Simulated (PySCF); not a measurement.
Spinor energies of Bk⁶²⁺ (berkelium, charge +62)

Start: [Ar] 3d10 4s2 4p5; 4p1/2 filled at m_j = -1/2, +1/2; 4p3/2 filled at m_j = -1/2, +1/2, +3/2. Calculated with PySCF 2.14 in an even-tempered Gaussian basis (16 s from 11 bohr⁻², ratio 2.8; 14 p from 15 bohr⁻², ratio 2.8; 8 d from 26 bohr⁻², ratio 2.8; 4 f from 64 bohr⁻², ratio 3): generalised Hartree-Fock with the X2C-1e Hamiltonian and a Gaussian nucleus; one run each with spin-orbit coupling (SO) switched off, then screened by Boettger's factors.

```tsv
spinor shell	electrons	ε, spin-free (eV)	ε, screened SO (eV)	weight of nominal j (screened SO)	rms radius, screened SO (bohr)
1s1/2	2	-136223.8	-136107.3	1.000	0.0140
2s1/2	2	-29220.7	-29181.3	1.000	0.0569
2p1/2	2	-24577.1	-28307.8	1.000	0.0474
2p3/2	4	-24577.1	-23300.9	1.000	0.0576
3s1/2	2	-10211.6	-10196.7	1.000	0.144
3p1/2	2	-8906.6	-9812.7	1.000	0.136
3p3/2	4	-8906.6	-8582.4	1.000	0.155
3d3/2	4	-7870.6	-8010.1	1.000	0.133
3d5/2	6	-7870.6	-7765.8	1.000	0.138
4s1/2	2	-4846.3	-4841.3	1.000	0.301
4p1/2	2	-4384.2	-4682.0	1.000	0.291
4p3/2	3	-4384.2	-4275.5	1.000	0.314
```

| quantity | spin-free | screened SO |
| --- | --- | --- |
| E (hartree) | -28799.48210 | -28927.05552 |
| M_J | 3/2 | 3/2 |
| ⟨J²⟩ | 3.750 | 3.750 |
| ⟨L²⟩ | 2.000 | 2.234 |
| ⟨S²⟩ | 0.750 | 0.984 |

Each row is a mean over spinors that exchange with the open shell spreads, by up to 18.066 eV (4s1/2).

Breit and QED terms are absent; they matter most for the inner s and p1/2 levels.

Densities and radii are taken from the X2C orbitals without a picture-change correction, which distorts them close to the nucleus.

Without spin-orbit coupling the j labels of p, d and f shells carry no meaning; the spin-free column gives the mean over the occupied spinors of each nl shell.

Timing: two timed runs behind this needed 9 s of wall time each, on one thread of Arm Neoverse V1. The hosts were shared, so the times are rough. Work shared with other runs, such as the integrals, isn't counted.
